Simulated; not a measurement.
`C[SiH2][SiH](C)Cl` + `[SH][GeH3]` → `C[SiH2][GeH2][SH]` + `C[SiH2]Cl`  (formal exchange of groups at the Si–Si bond)

Program: an electronic-structure code. Geometries: PBE0-D4/def2-TZVP. ΔE: electronic, gas phase. CBS: MP2 limit from def2 TZ/QZ plus the TZ coupled-cluster correction, frozen cores. DFT in def2-TZVPP. For Ge outer-core shells are correlated without core-valence functions, which leaves a few kJ/mol of doubt a bond. Scalar relativity is left out up to krypton. Each species was taken in one conformer, which may not be the lowest.

Task: Is it downhill or uphill in electronic energy at CCSD(T)/CBS, and by how much? (Best estimate.)

Result: The calculation gave: Downhill: ΔE = -23.9 kJ/mol.

Task: What do these levels give: r2SCAN-D4, HF/def2-TZVPP, MP2/def2-TZVPP, CCSD/def2-TZVPP, CCSD(T)/def2-TZVPP, HF/def2-QZVPP? (An estimate is asked.)

Result: the program gave: r2SCAN-D4 -21.2, HF/def2-TZVPP -23.6, MP2/def2-TZVPP -26.4, CCSD/def2-TZVPP -23.7, CCSD(T)/def2-TZVPP -23.3, HF/def2-QZVPP -23.0 kJ/mol.

Largest T1 diagnostic among the species: 0.011.

Wall-clock times of runs on species here: PBE0-D4/def2-TZVP vibrational analysis (2 runs), 33 to 74 s each. They ran on 2 threads (processor not recorded). Development build of the program.
